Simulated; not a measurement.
Consider the redistribution: `[CH3][Zn][Br]` + `C[SiH](O)P` → `[CH3][Zn][PH2]` + `C[SiH](O)Br`.

Isolated molecules relaxed with PBE0-D4/def2-TZVP; ΔE leaves out vibrations. CCSD(T)/CBS is the MP2 limit (def2-TZVPP, def2-QZVPP) plus CCSD(T) − MP2 in def2-TZVPP, frozen cores. DFT in def2-TZVPP. B3LYP here is the variant with VWN-RPA as its local correlation; programs differ in this. For Br outer-core shells are correlated without core-valence functions, which leaves a few kJ/mol of doubt a bond. Scalar relativity is left out up to krypton. Each species was taken in one conformer, which may not be the lowest.

`[CH3][Zn][Br]`:

```xyz
6

C    -0.448    0.657   -0.232
Zn    0.595   -0.873    0.308
Br    1.810   -2.656    0.938
H    -0.354    0.818   -1.308
H    -0.101    1.553    0.286
H    -1.501    0.501    0.007
```

`C[SiH](O)P`:

Cartesian coordinates in Å:
```
C -1.286 -0.661 -0.671
Si -0.084 0.623 -0.053
O -0.309 0.965 1.548
P 2.000 -0.080 -0.565
H -1.180 -0.796 -1.751
H -1.118 -1.630 -0.193
H -2.313 -0.352 -0.463
H -0.303 1.919 -0.744
H -0.019 0.311 2.185
H 2.635 0.834 0.317
H 1.977 -1.133 0.391
```

`[CH3][Zn][PH2]`:

Cartesian coordinates in Å:
```
C -1.173 0.665 1.065
Zn 0.325 0.044 -0.012
P 2.125 -0.651 -1.240
H -1.331 0.008 1.923
H -2.093 0.680 0.476
H -0.991 1.675 1.439
H 1.440 -0.412 -2.466
H 1.698 -2.009 -1.185
```

`C[SiH](O)Br`:

```xyz
9

C    -0.493   -0.114   -1.089
Si    0.442   -0.273    0.502
O    -0.421    0.191    1.813
Br    2.282    0.985    0.331
H     0.114   -0.469   -1.925
H    -1.408   -0.710   -1.045
H    -0.763    0.926   -1.285
H     0.872   -1.658    0.779
H    -0.627    1.121    1.919
```

Problem. Is it downhill or uphill in electronic energy at CCSD(T)/CBS, and by how much? (Estimate.)

Solution. The calculation gave: Uphill: ΔE = +20.4 kJ/mol.

Problem. What do these levels give: PBE-D4, r2SCAN-D4, ωB97X-V, B2PLYP, PBE, r2SCAN, B3LYP, MP2/def2-TZVPP, CCSD/def2-TZVPP, CCSD(T)/def2-TZVPP, MP2/def2-QZVPP, CCSD/CBS(def2)? (Best estimate.)

Solution. Computed: PBE-D4 16.2, r2SCAN-D4 18.5, ωB97X-V 22.2, B2PLYP 19.1, PBE 15.8, r2SCAN 18.3, B3LYP 19.3, MP2/def2-TZVPP 15.6, CCSD/def2-TZVPP 22.1, CCSD(T)/def2-TZVPP 20.1, MP2/def2-QZVPP 16.0, CCSD/CBS(def2) 22.3 kJ/mol.

Largest T1 diagnostic among the species: 0.014.

From PBE to PBE0 (25 % exact exchange), in def2-TZVPP and without D4, ΔE moves by +3.8 kJ/mol. In def2-TZVPP, CCSD(T) changes the Hartree–Fock value by −14.1 kJ/mol (the triples alone add −1.9 kJ/mol) and MP2 by −18.7 kJ/mol.

Wall-clock times of runs on species here (6 to 11 atoms): PBE-D4/def2-TZVPP single point (4 runs), 0.85 to 3.3 s each on 2 to 4 threads; PBE0-D4/def2-TZVPP single point (4 runs), 1.1 to 4.5 s each on 2 to 4 threads; wB97X-V/def2-TZVPP single point (4 runs), 2.4 to 12 s each on 2 to 4 threads; MP2/def2-QZVPP single point (2 runs), 6 to 20 s each on 4 threads; PBE0-D4/def2-TZVP vibrational analysis (3 runs), 45 s to 2.2 min each on 2 to 4 threads; CCSD(T)/def2-TZVPP single point (2 runs), 32 to 96 s each on 4 threads. They ran on AMD EPYC 9R45 or Arm Neoverse V1. The hosts were shared with other jobs. The program was a development build.
